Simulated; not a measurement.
`C[N]([GeH3])[SiH2]O` + `OCF` → `O[SiH2]OCF` + `C[NH][GeH3]`  (ligand exchange at the Si–N bond)

Program: an electronic-structure code. Geometries: PBE0-D4/def2-TZVP. ΔE: electronic, gas phase. CBS: MP2 limit from def2 TZ/QZ plus the TZ coupled-cluster correction, frozen cores. Functionals use def2-TZVPP. For Ge outer-core shells are correlated without core-valence functions, which leaves a few kJ/mol of doubt a bond. Scalar relativity is left out up to krypton. One conformer a species, not always the lowest.

`C[N]([GeH3])[SiH2]O`:

```xyz
14

C     0.798    1.228   -0.637
N     0.235    0.133    0.140
Ge    1.277   -1.387    0.230
Si   -1.387    0.179    0.683
O    -2.530   -0.422   -0.344
H     0.188    2.129   -0.523
H     0.858    1.000   -1.709
H     1.808    1.479   -0.296
H     2.636   -0.995    0.841
H     0.542   -2.411    1.101
H     1.515   -1.943   -1.189
H    -1.509   -0.688    1.874
H    -1.688    1.612    0.957
H    -2.741    0.086   -1.129
```

`OCF`:

Cartesian coordinates in Å:
```
O 0.047 0.721 0.805
C -0.109 -0.035 -0.326
F -0.740 -1.230 -0.042
H 0.710 0.314 1.370
H 0.844 -0.296 -0.800
H -0.751 0.527 -1.007
```

`O[SiH2]OCF`:

Cartesian coordinates in Å:
```
O -0.415 -1.283 1.414
Si -1.036 -0.004 0.596
O 0.148 0.882 -0.145
C 1.067 0.397 -1.042
F 0.449 0.033 -2.216
H 0.076 -1.110 2.218
H -1.678 0.977 1.499
H -1.967 -0.592 -0.386
H 1.579 -0.494 -0.662
H 1.777 1.194 -1.276
```

`C[NH][GeH3]`:

Cartesian coordinates in Å:
```
C -0.448 0.383 -1.273
N -0.155 -0.671 -0.321
Ge 0.362 -0.184 1.375
H -0.890 -0.040 -2.181
H 0.421 0.988 -1.572
H -1.190 1.064 -0.847
H 0.443 -1.380 -0.722
H 0.671 -1.477 2.144
H -0.819 0.575 2.003
H 1.604 0.742 1.395
```

(1) Is it downhill or uphill in electronic energy at CCSD(T)/CBS, and by how much? (Estimate.)

(2) What do these levels give: PBE0-D4, PBE0, MP2/def2-TZVPP, CCSD/def2-TZVPP, HF/def2-QZVPP, CCSD/CBS(def2)? (Estimate.)

Largest T1 diagnostic among the species: 0.012.

Results:

(1) The calculation gave: Downhill: ΔE = -6.1 kcal/mol.

(2) The program gave: PBE0-D4 -5.4, PBE0 -6.5, MP2/def2-TZVPP -5.4, CCSD/def2-TZVPP -6.6, HF/def2-QZVPP -10.7, CCSD/CBS(def2) -6.8 kcal/mol.

In def2-TZVPP, CCSD(T) changes the Hartree–Fock value by +4.6 kcal/mol (the triples alone add +0.7 kcal/mol) and MP2 changes it by +5.1 kcal/mol. The D4 term adds +1.8 kcal/mol with B3LYP and +1.0 kcal/mol with PBE0; it sums over pairs of atoms, weighted by their polarisabilities, and B3LYP, whose exchange is more repulsive, gets the larger term.

B3LYP here is the variant with VWN-RPA as its local correlation; programs differ in this.

Wall times of runs on species here (6 to 14 atoms): PBE0-D4/def2-TZVPP single point (4 runs), 0.9 to 6 s each on 2 to 4 threads, plus one NVIDIA H100 GPU for one of the runs; MP2/def2-QZVPP single point (4 runs), 4.3 to 35 s each on 2 to 4 threads, plus one NVIDIA H100 GPU for one of the runs; PBE0-D4/def2-TZVP relaxation (4 runs), 6.5 s to 2.8 min each on 2 to 4 threads, plus one NVIDIA H100 GPU for one of the runs; CCSD(T)/def2-TZVPP single point (4 runs), 7.5 s to 3.5 min each on 2 to 4 threads, plus one NVIDIA H100 GPU for one of the runs; PBE0-D4/def2-TZVP vibrational analysis (2 runs), 24 s to 2.8 min each on 2 threads. They ran on AMD EPYC 7R13 or Arm Neoverse N1 (where recorded). Some hosts and some GPUs were shared, so the times are rough. The program was a development build.
